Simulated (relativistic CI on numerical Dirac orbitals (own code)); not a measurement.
## Forbidden transitions in Pa XXXV

Method of calculation: Dirac-Coulomb-Breit CI, KLI orbitals optimised for each configuration, QED by a radiative potential, unscaled Slater integrals (own radial code, finite nucleus).

CI space (outside the closed core [Ar] 3d10): 4s2 4p6 4d10 4f11, 4s2 4p6 4d10 4f10 5s, 4s2 4p6 4d9 4f12, 4s2 4p6 4d10 4f9 5s2, 4s2 4p6 4d8 4f13, 4s2 4p6 4d10 4f10 5p, 4s2 4p5 4d10 4f12, 4s2 4p6 4d10 4f10 5d, 4s 4p6 4d10 4f12, 4s2 4p4 4d10 4f13, 4s2 4p5 4d9 4f13, 4p6 4d10 4f13, 4s 4p6 4d9 4f13, 4s 4p6 4d10 4f11 5s, 4s 4p5 4d10 4f13, 4s 4p6 4d10 4f11 6s. Levels of other configurations are missing.

```csv
λ vac (Å),Lower,Upper,Type,A (s⁻¹),log gf
553.19,4s2 4p6 4d10 4f11 4I°_15/2 [1],4s2 4p6 4d10 4f11 2L°_17/2 [21],M1,4.98e+02,-6.39
560.98,4s2 4p6 4d10 4f11 2G°_9/2 [2],4s2 4p6 4d10 4f11 2H°_9/2 [24],M1,6.58e+02,-6.51
598.28,4s2 4p6 4d10 4f11 2H°_11/2 [3],4s2 4p6 4d10 4f11 2H°_9/2 [24],M1,9.28e+02,-6.30
607.32,4s2 4p6 4d10 4f11 4I°_15/2 [1],4s2 4p6 4d10 4f11 2I°_13/2 [16],M1,9.53e+02,-6.13
624.42,4s2 4p6 4d10 4f11 2G°_9/2 [2],4s2 4p6 4d10 4f11 4I°_9/2 [23],M1,4.45e+02,-6.58
726.64,4s2 4p6 4d10 4f11 2G°_9/2 [2],4s2 4p6 4d10 4f11 2H°_11/2 [17],M1,5.10e+02,-6.32
732.77,4s2 4p6 4d10 4f11 2H°_11/2 [3],4s2 4p6 4d10 4f11 4I°_11/2 [22],M1,1.89e+03,-5.74
750.37,4s2 4p6 4d10 4f11 4I°_15/2 [1],4s2 4p6 4d10 4f11 2K°_15/2 [12],M1,1.04e+04,-4.85
790.47,4s2 4p6 4d10 4f11 2H°_11/2 [3],4s2 4p6 4d10 4f11 2H°_11/2 [17],M1,3.32e+03,-5.43
839.80,4s2 4p6 4d10 4f11 2H°_11/2 [3],4s2 4p6 4d10 4f11 2I°_13/2 [16],M1,8.47e+02,-5.90
910.69,4s2 4p6 4d10 4f11 2H°_9/2 [7],4s2 4p6 4d10 4f11 2G°_7/2 [25],M1,5.27e+03,-5.28
915.18,4s2 4p6 4d10 4f11 2F°_7/2 [8],4s2 4p6 4d10 4f11 2G°_7/2 [25],M1,1.53e+03,-5.81
925.51,4s2 4p6 4d10 4f11 2G°_9/2 [2],4s2 4p6 4d10 4f11 4G°_9/2 [13],M1,1.13e+03,-5.84
970.48,4s2 4p6 4d10 4f11 2P°_3/2 [4],4s2 4p6 4d10 4f11 2P°_1/2 [15],M1,8.75e+03,-5.61
977.01,4s2 4p6 4d10 4f11 2H°_9/2 [7],4s2 4p6 4d10 4f11 2H°_9/2 [24],M1,1.80e+03,-5.59
977.71,4s2 4p6 4d10 4f11 4I°_13/2 [5],4s2 4p6 4d10 4f11 4I°_11/2 [22],M1,2.26e+04,-4.41
982.19,4s2 4p6 4d10 4f11 2F°_7/2 [8],4s2 4p6 4d10 4f11 2H°_9/2 [24],M1,5.95e+02,-6.07
1025.8,4s2 4p6 4d10 4f11 2P°_3/2 [4],4s2 4p6 4d10 4f11 2D°_5/2 [14],M1,5.17e+03,-5.31
1031.6,4s2 4p6 4d10 4f11 2H°_11/2 [3],4s2 4p6 4d10 4f11 4G°_9/2 [13],M1,1.13e+04,-4.75
1038.2,4s2 4p6 4d10 4f11 4F°_7/2 [10],4s2 4p6 4d10 4f11 2G°_7/2 [25],M1,2.83e+03,-5.44
1076.4,4s2 4p6 4d10 4f11 4G°_11/2 [9],4s2 4p6 4d10 4f11 2H°_9/2 [24],M1,1.47e+03,-5.59
1083.2,4s2 4p6 4d10 4f11 4I°_13/2 [5],4s2 4p6 4d10 4f11 2H°_11/2 [17],M1,5.59e+03,-4.93
1118.7,4s2 4p6 4d10 4f11 2G°_9/2 [2],4s2 4p6 4d10 4f11 4F°_7/2 [10],M1,1.27e+04,-4.72
1167.5,4s2 4p6 4d10 4f11 2D°_5/2 [6],4s2 4p6 4d10 4f11 4D°_7/2 [20],M1,3.93e+03,-5.19
1171.3,4s2 4p6 4d10 4f11 2D°_5/2 [6],4s2 4p6 4d10 4f11 4G°_5/2 [19],M1,2.53e+03,-5.51
1171.5,4s2 4p6 4d10 4f11 2G°_9/2 [2],4s2 4p6 4d10 4f11 4G°_11/2 [9],M1,1.60e+03,-5.40
1178.0,4s2 4p6 4d10 4f11 4I°_13/2 [5],4s2 4p6 4d10 4f11 2I°_13/2 [16],M1,3.99e+02,-5.93
1187.1,4s2 4p6 4d10 4f11 2H°_9/2 [7],4s2 4p6 4d10 4f11 4I°_9/2 [23],M1,1.05e+04,-4.65
1218.2,4s2 4p6 4d10 4f11 2D°_5/2 [6],4s2 4p6 4d10 4f11 4D°_3/2 [18],M1,1.13e+04,-5.00
1253.6,4s2 4p6 4d10 4f11 4I°_15/2 [1],4s2 4p6 4d10 4f11 4I°_13/2 [5],M1,1.68e+04,-4.26
1287.6,4s2 4p6 4d10 4f11 4G°_9/2 [13],4s2 4p6 4d10 4f11 2G°_7/2 [25],M1,2.57e+03,-5.29
1308.1,4s2 4p6 4d10 4f11 2G°_9/2 [2],4s2 4p6 4d10 4f11 2F°_7/2 [8],M1,6.04e+02,-5.91
1317.4,4s2 4p6 4d10 4f11 2G°_9/2 [2],4s2 4p6 4d10 4f11 2H°_9/2 [7],M1,7.28e+03,-4.72
1337.1,4s2 4p6 4d10 4f11 4G°_11/2 [9],4s2 4p6 4d10 4f11 4I°_9/2 [23],M1,8.08e+03,-4.66
1346.9,4s2 4p6 4d10 4f11 2H°_11/2 [3],4s2 4p6 4d10 4f11 4G°_11/2 [9],M1,3.64e+03,-4.92
1373.8,4s2 4p6 4d10 4f11 2P°_3/2 [4],4s2 4p6 4d10 4f11 4S°_3/2 [11],M1,9.02e+03,-4.99
1395.2,4s2 4p6 4d10 4f11 2H°_9/2 [7],4s2 4p6 4d10 4f11 4I°_11/2 [22],M1,9.56e+02,-5.48
1467.5,4s2 4p6 4d10 4f11 2D°_5/2 [14],4s2 4p6 4d10 4f11 2G°_7/2 [25],M1,1.18e+03,-5.52
1501.1,4s2 4p6 4d10 4f11 2F°_7/2 [8],4s2 4p6 4d10 4f11 4D°_7/2 [20],M1,1.40e+03,-5.42
1507.4,4s2 4p6 4d10 4f11 2F°_7/2 [8],4s2 4p6 4d10 4f11 4G°_5/2 [19],M1,6.87e+03,-4.85
1543.4,4s2 4p6 4d10 4f11 2H°_11/2 [3],4s2 4p6 4d10 4f11 2H°_9/2 [7],M1,3.02e+03,-4.97
1607.1,4s2 4p6 4d10 4f11 4G°_11/2 [9],4s2 4p6 4d10 4f11 4I°_11/2 [22],M1,2.16e+03,-5.00
1863.1,4s2 4p6 4d10 4f11 4F°_7/2 [10],4s2 4p6 4d10 4f11 4D°_7/2 [20],M1,8.73e+02,-5.44
1869.3,4s2 4p6 4d10 4f11 4I°_13/2 [5],4s2 4p6 4d10 4f11 2K°_15/2 [12],M1,3.45e+02,-5.54
2496.5,4s2 4p6 4d10 4f11 4I°_13/2 [5],4s2 4p6 4d10 4f11 4G°_11/2 [9],M1,1.27e+03,-4.85
```

Terms are leading LS components. Brackets give the number of a level in order of energy, since labels repeat. The list gives strong lines, with weight on those to low levels, among the lowest 200 of 2848 levels, so that lines to higher ones, which can be the strongest, are missing. Levels whose partners in the same complex of configurations lie outside the list can be far off, and so can their lines. Rates are taken at the computed energies, electric ones in the length gauge.

At this charge energies of transitions that change n are usually good to better than 1 %, and those within a shell (Δn = 0) to a few per cent. Terms inside the open d or f shell come out 10 to 20 % too wide with unscaled integrals.

LS names give the leading component of a level, which can be under half, so a name can repeat, a term be missing and a line seem to break the LS rules.

The run behind this took 1.4 s of wall time on one thread (processor not recorded).
